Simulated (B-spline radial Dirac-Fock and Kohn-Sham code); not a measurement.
## Core and valence levels of Fr³⁺

System: francium as Fr³⁺, [Xe] 4f14 5d10 6s2 6p4; nuclear rms radius 5.6951 fm (A = 223).

Level of theory: Dirac-Fock ΔSCF + Breit + QED; a radial B-spline solver. No correlation. Energies are counted from the vacuum level. Subshells whose hole state is unreliable or did not converge are left out.

All terms are in eV, carry their sign (relaxation lowers the binding energy) and add up to the binding energy; ⟨r⟩ is the mean radius of the orbital in the initial state.

```
  subshell  −ε (Koopmans)  relaxation    Breit      QED  binding energy  ⟨r⟩ (bohr)
    K (1s)       101865.0      -98.58  -395.32  -210.11        101161.1       0.015
   L1 (2s)        18816.5      -58.57   -47.54   -33.53         18676.9       0.061
L2 (2p1/2)        18081.6      -64.01   -78.68    -1.76         17937.1       0.050
L3 (2p3/2)        15168.6      -58.92   -43.77    -4.08         15061.8       0.060
   M1 (3s)         4740.3      -32.35    -9.08    -7.87          4691.0       0.160
M2 (3p1/2)         4408.6      -33.80   -15.49    -0.62          4358.7       0.151
M3 (3p3/2)         3740.0      -31.01    -7.96    -1.06          3700.0       0.168
M4 (3d3/2)         3209.0      -34.49    -6.75     0.58          3168.3       0.145
M5 (3d5/2)         3070.8      -33.54    -4.37     0.23          3033.2       0.151
   N1 (4s)         1210.8      -13.78    -1.94    -2.02          1193.0       0.350
N2 (4p1/2)         1063.0      -13.85    -3.43    -0.11          1045.6       0.350
N3 (4p3/2)          891.7      -12.37    -1.47    -0.22           877.6       0.383
N4 (4d3/2)          652.9      -12.48    -0.98     0.18           639.6       0.384
N5 (4d5/2)          620.7      -12.02    -0.43     0.09           608.4       0.395
N6 (4f5/2)          307.1      -12.48     0.15     0.15           295.0       0.393
N7 (4f7/2)          299.3      -12.24     0.38     0.12           287.6       0.399
   O1 (5s)          278.0       -4.30    -0.34    -0.44               ?       0.756
O2 (5p1/2)          221.3       -4.01    -0.61     0.00           216.7       0.796
O4 (5d3/2)          99.61       -2.82    -0.05     0.05           96.79       1.010
O5 (5d5/2)          94.36       -2.65     0.04     0.04           91.79       1.042
   P1 (6s)          61.34       -0.61    -0.05    -0.08           60.60       1.739
 P2,3 (6p)          41.90       -0.41    -0.04     0.00           41.45       2.143
```

Task: Which binding energy belongs in the row of O1 (5s)?

Result: 272.9 eV, the sum of the terms in that row (to rounding).

For the deepest level, K (1s), the Breit terms make up -0.391 % of the binding energy, QED -0.208 % and orbital relaxation -0.097 %.

Spin-orbit splittings: 2p 2875.3 eV, 3p 658.7 eV, 3d 135.2 eV, 4p 168.0 eV, 4d 31.24 eV, 4f 7.36 eV, 5d 5.01 eV.

Going to the tabulated ground configuration of the next ion removes an electron from P2,3 (6p), computed at 41.45 eV. NIST lists 39.1 ± 1.7 eV as the ionisation energy of this species (theoretical), -2.35 eV from the computed value. Where a p, d or f shell is open in either ion the computed value averages over both j values and all terms, while the table refers to the lowest levels; that difference holds spin-orbit splitting (largest in heavy or highly charged ions), term energies where several electrons share open shells, and correlation, and it can reach 10 % or more.
